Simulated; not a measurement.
Results of a calculation; reference values are marked as such.
Excited configurations of the hassium ion Hs3+: one electron is placed in a higher orbital outside [Rn] 5f14 6d4. The ground configuration is [Rn] 5f14 6d4 7s1. Code: a radial shooting solver on a logarithmic mesh with Libxc functionals. Model: scalar-relativistic Kohn-Sham, PBEsol, spin-unpolarised, spherical densities, point nucleus. Excitation = E - E(ground); binding = E(ion) - E, where the ion is the core of charge +4; n* = 4/sqrt(2 binding) in atomic units, and the quantum defect is n - n*.

| outer orbital | excitation (eV) | binding (eV) | n* | eigenvalue (eV) | <r> (bohr) |
|---|---|---|---|---|---|
| 6f | 23.161 | 14.972 | 3.813 | -12.274 | 3.831 |
| 7p | 11.827 | 26.306 | 2.877 | -22.935 | 3.056 |
| 7d | 21.444 | 16.689 | 3.612 | -14.522 | 4.348 |
| 7f | 28.383 | 9.750 | 4.725 | -8.444 | 7.029 |

The Delta-SCF ionisation energy is 38.133 eV (NIST Atomic Spectra Database: 37.7 eV, semi-empirical). Self-interaction in the functional shifts the binding energies and quantum defects, so they are the method's values and not measured ones. Spin polarisation and multiplet splitting are left out, so open shells lie too high by an amount that depends on their filling. Spin-orbit splitting is averaged out at the scalar-relativistic level.

Beside tabulated values, note that spin-unpolarised runs miss the spin-polarisation part of the exchange energy of open shells, and scalar-relativistic runs lack spin-orbit coupling.

Run times: 6 timed runs behind this took 0.27 to 0.29 s of wall time each (median 0.28 s), on one thread (processor not recorded).
